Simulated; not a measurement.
Results of a calculation; reference values are marked as such.
Species: neutral oganesson. Configuration: [Rn] 5f14 6d10 7s2 7p6 (a chosen configuration; the ground configuration is not known).

Level of theory: scalar-relativistic Kohn-Sham, PBEsol, spin-polarised, spherical densities, finite nucleus; Fermi nuclear charge, rms radius 6.14 fm (estimated from 0.836 A^(1/3) + 0.57 fm) (a radial shooting solver on a logarithmic mesh with Libxc functionals).

Energy parts (hartree):
| part | energy |
|---|---|
| total | -54145.1780 |
| kinetic | 75541.7969 |
| electron-nucleus | -147770.8103 |
| Hartree | 18828.3388 |
| exchange-correlation | -744.5033 |

Orbitals (lengths in bohr, moments of r in powers of bohr; r(max) is where P^2 peaks; r(90%) holds 90 % of the orbital's charge):
[
 {"orbital": "1s", "occ.": "2", "eigenvalue (hartree)": "-8181.200", "<r^4>": "4.366e-08", "r(90%)": "0.0170", "r(max)": "0.004490"},
 {"orbital": "2s", "occ.": "2", "eigenvalue (hartree)": "-1712.944", "<r^4>": "5.097e-06", "r(90%)": "0.0591", "r(max)": "0.03069"},
 {"orbital": "2p", "occ.": "6", "eigenvalue (hartree)": "-1232.357", "<r^4>": "7.050e-06", "r(90%)": "0.0640", "r(max)": "0.02961"},
 {"orbital": "3s", "occ.": "2", "eigenvalue (hartree)": "-465.5691", "<r^4>": "0.0001846", "r(90%)": "0.145", "r(max)": "0.09000"},
 {"orbital": "3p", "occ.": "6", "eigenvalue (hartree)": "-338.3520", "<r^4>": "0.0003033", "r(90%)": "0.164", "r(max)": "0.1006"},
 {"orbital": "3d", "occ.": "10", "eigenvalue (hartree)": "-269.7554", "<r^4>": "0.0002504", "r(90%)": "0.157", "r(max)": "0.08394"},
 {"orbital": "4s", "occ.": "2", "eigenvalue (hartree)": "-137.1322", "<r^4>": "0.003420", "r(90%)": "0.298", "r(max)": "0.2001"},
 {"orbital": "4p", "occ.": "6", "eigenvalue (hartree)": "-96.07799", "<r^4>": "0.006026", "r(90%)": "0.344", "r(max)": "0.2291"},
 {"orbital": "4d", "occ.": "10", "eigenvalue (hartree)": "-70.06104", "<r^4>": "0.007374", "r(90%)": "0.363", "r(max)": "0.2325"},
 {"orbital": "4f", "occ.": "14", "eigenvalue (hartree)": "-47.01900", "<r^4>": "0.006473", "r(90%)": "0.353", "r(max)": "0.1949"},
 {"orbital": "5s", "occ.": "2", "eigenvalue (hartree)": "-37.95452", "<r^4>": "0.04732", "r(90%)": "0.571", "r(max)": "0.3962"},
 {"orbital": "5p", "occ.": "6", "eigenvalue (hartree)": "-24.07787", "<r^4>": "0.09179", "r(90%)": "0.675", "r(max)": "0.4618"},
 {"orbital": "5d", "occ.": "10", "eigenvalue (hartree)": "-14.39067", "<r^4>": "0.1517", "r(90%)": "0.768", "r(max)": "0.5063"},
 {"orbital": "5f", "occ.": "14", "eigenvalue (hartree)": "-5.69067", "<r^4>": "0.2938", "r(90%)": "0.908", "r(max)": "0.5455"},
 {"orbital": "6s", "occ.": "2", "eigenvalue (hartree)": "-8.15297", "<r^4>": "0.7070", "r(90%)": "1.12", "r(max)": "0.7669"},
 {"orbital": "6p", "occ.": "6", "eigenvalue (hartree)": "-4.11660", "<r^4>": "1.753", "r(90%)": "1.41", "r(max)": "0.9348"},
 {"orbital": "6d", "occ.": "10", "eigenvalue (hartree)": "-1.32683", "<r^4>": "5.597", "r(90%)": "1.89", "r(max)": "1.147"},
 {"orbital": "7s", "occ.": "2", "eigenvalue (hartree)": "-1.02231", "<r^4>": "18.72", "r(90%)": "2.55", "r(max)": "1.615"},
 {"orbital": "7p", "occ.": "6", "eigenvalue (hartree)": "-0.26279", "<r^4>": "109.7", "r(90%)": "3.97", "r(max)": "2.262"}
]

The highest occupied level is 7p at -7.151 eV. Summed over all electrons, <r^2> = 97.35 bohr^2, which gives a Langevin (diamagnetic) susceptibility term of -77.1 x 10^-6 cm^3/mol. The density falls to 0.001 e/bohr^3 at r = 4.77 bohr.

Cost: the calculation behind this took 4.5 s of wall time on one thread (processor not recorded).
